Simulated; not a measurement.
The numbers below are computed, except where a source is named.
Species: O+. Configuration: [He] 2s2 2p3.

Code: a radial shooting solver on a logarithmic mesh with Libxc functionals. Model: scalar-relativistic Kohn-Sham, PBEsol, spin-polarised, spherical densities, finite nucleus; open shells are filled with parallel spins first; Fermi nuclear charge, rms radius 2.6991 fm.

Energy parts (hartree):
total: -74.30795
kinetic: 74.21927
electron-nucleus: -172.69765
Hartree: 31.92997
exchange-correlation: -7.75955

Orbitals (lengths in bohr, moments of r in powers of bohr):
\begin{tabular}{lrrr}
orbital & occ. & eigenvalue (hartree) & <r^4> \\ \hline
1s up & 1 & -19.53075 & 0.007723 \\
1s down & 1 & -19.44770 & 0.007554 \\
2s up & 1 & -1.52030 & 3.603 \\
2s down & 1 & -1.30393 & 4.344 \\
2p up & 3 & -0.96609 & 5.083 \\
2p down & 0 & -0.74936 & 7.544 \\
\end{tabular}

The highest occupied level is 2p up at -26.289 eV. Spin moment in Bohr magnetons: 3. The electron density at the nucleus is 321.3 e/bohr^3 (large components only). Summed over all electrons, <r^2> = 7.478 bohr^2, which gives a Langevin (diamagnetic) susceptibility term of -5.92 x 10^-6 cm^3/mol.

The run behind this took 0.07 s on one thread (processor not recorded).
